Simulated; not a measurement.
Reactions of CH₆BFSSi (`B[Si](C)(F)S`).

Program: an electronic-structure code. Geometries: PBE0-D4/def2-TZVP. ΔE: electronic, gas phase. CCSD(T)/CBS is the MP2 limit (def2-TZVPP, def2-QZVPP) plus CCSD(T) − MP2 in def2-TZVPP, frozen cores. This one scheme is used for every species. DFT in def2-TZVPP. For Mg outer-core shells are correlated without core-valence functions, which leaves a few kJ/mol of doubt a bond. One conformer a species, not always the lowest. Close contacts that the SMILES don't draw, and that count in the energies: S···B 2.10 Å in `B[Si](C)(F)S`; S···B 2.08 Å in `B[SiH](F)S`.

| reaction | ωB97X-V (eV) | CCSD(T)/CBS(def2) (eV) |
| --- | --- | --- |
| `B[Si](C)(F)S` → `C[Si]F` + `BS` | 1.62 | 1.53 |
| `B[Si](C)(F)S` + `C[SiH3]` → `B[SiH](C)S` + `FC[SiH3]` | 2.71 | 2.82 |
| `B[Si](C)(F)S` + `FC1BO1` → `BB1OC1F` + `C[SiH](F)S` | -0.19 | -0.16 |
| `B[Si](C)(F)S` + `CN[SiH2]Cl` → `BN(C)[SiH2]Cl` + `C[SiH](F)S` | -1.59 | -1.63 |
| `B[Si](C)(F)S` + `BOC1CO1` → `BC1CO1` + `BO[Si](C)(F)S` | -1.91 | -2.01 |
| `B[Si](C)(F)S` + `[AlH2][SH]` → `[CH3][AlH][SH]` + `B[SiH](F)S` | 0.09 | 0.08 |
| `B[Si](C)(F)S` + `CO[CH2][AlH][SiH3]` → `C[Si](F)([SiH3])S` + `[BH2][AlH][CH2]OC` | 0.27 | 0.27 |
| `B[Si](C)(F)S` + HCl → `B[Si](C)(F)Cl` + H₂S | -0.39 | -0.36 |
| `B[Si](C)(F)S` + `[CH3][Mg][F]` → `B[Si](C)(C)F` + `[F][Mg][SH]` | -0.70 | -0.66 |
| `B[Si](C)(F)S` + NH₃ → `B[Si](C)(N)F` + H₂S | 0.07 | 0.10 |

Largest T1 diagnostic: 0.016, for `BB1OC1F`.

Wall times of runs on species here (2 to 14 atoms): PBE0-D4/def2-TZVPP single point (28 runs), 0.2 to 8.5 s each on 2 to 4 threads, plus one NVIDIA H100 GPU for one of the runs; PBE0-D4/def2-TZVP vibrational analysis (21 runs), 1.5 s to 5.8 min each on 2 to 4 threads. They ran on various AMD EPYC, Arm Neoverse and Intel Xeon processors (where recorded). Some hosts and some GPUs were shared, so the times are rough. The program was a development build.
